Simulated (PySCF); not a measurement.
Precursor series Zr NH2-OCH3. Gas-phase values, no solvent. One relaxed conformer stands for each flexible species; it need not be the lowest.

The HOMO from two functionals at the same geometries (PBE-D3(BJ)/def2-SVP), both in PySCF: PBE-D3(BJ)/def2-TZVP and TPSSh-D3(BJ)/def2-TZVP. 

```
species                                         PBE-D3(BJ)/def2-TZVP (eV)
----------------------------------------------  -------------------------
0 of 4 NH2 replaced by OCH3 ([Zr(NH2)4])                            -5.34
1 of 4 NH2 replaced by OCH3 ([Zr(NH2)3(OCH3)])                      -5.36
2 of 4 NH2 replaced by OCH3                                         -5.28
3 of 4 NH2 replaced by OCH3                                         -5.41
4 of 4 NH2 replaced by OCH3                                         -6.02
```

Problem. What does TPSSh-D3(BJ)/def2-TZVP give for each?

Solution. 
- 0 of 4 NH2 replaced by OCH3 ([Zr(NH2)4]): -5.93
- 1 of 4 NH2 replaced by OCH3 ([Zr(NH2)3(OCH3)]): -5.94
- 2 of 4 NH2 replaced by OCH3: -5.86
- 3 of 4 NH2 replaced by OCH3: -6.01
- 4 of 4 NH2 replaced by OCH3: -6.71
Over these rows, drawn at random from the members with no instability flagged (it was tested for open shells, ions and some series alone), PBE minus TPSSh-D3(BJ): mean +0.61 eV, from +0.58 eV to +0.69 eV.
